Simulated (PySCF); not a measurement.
Someone meant to run DF-MP2/cc-pVDZ run with PySCF on NP, charge -1, doublet, geometry from GFN2-xTB (a state made from the parent by changing its charge; the spin is typed, not shown lowest) (in this run its highest filled SCF level lies above zero, so its values depend strongly on the basis, on diffuse functions most of all).

Input for PySCF:
```python
from pyscf import gto, scf, mp

mol = gto.M(
    atom='''
N    -0.00000000   -0.00000000   -1.03321472
P     0.00000000    0.00000000    0.48216687
''',
    basis='cc-pvdz',
    charge=-1,
    spin=1,
    verbose=3,
)

mf = scf.UHF(mol)
mf = mf.density_fit(auxbasis='def2-universal-jkfit')
mf.kernel()

pt = mp.MP2(mf, frozen=6)
pt.kernel()
print('E(MP2) = %.10f' % pt.e_corr)
```

The log (banner, timings and long lists left out):

```
converged SCF energy = -395.110319795813  <S^2> = 0.78996855  2S+1 = 2.039577
E(DFUMP2) = -395.376351276475  E_corr = -0.266031480661204
E(SCS-DFUMP2) = -395.366834715741  E_corr = -0.256514919927883
E(MP2) = -0.2660314807
```

Task: Diagnose this run.

Result: pt.e_corr was printed as the total energy. The run ends without an error and prints the correlation energy, -0.26603 Eh, under the name of the total, which is -395.37635 Eh. Mend: pt.e_tot.
```diff
 pt.kernel()
-print('E(MP2) = %.10f' % pt.e_corr)
+print('E(MP2) = %.10f' % pt.e_tot)
```
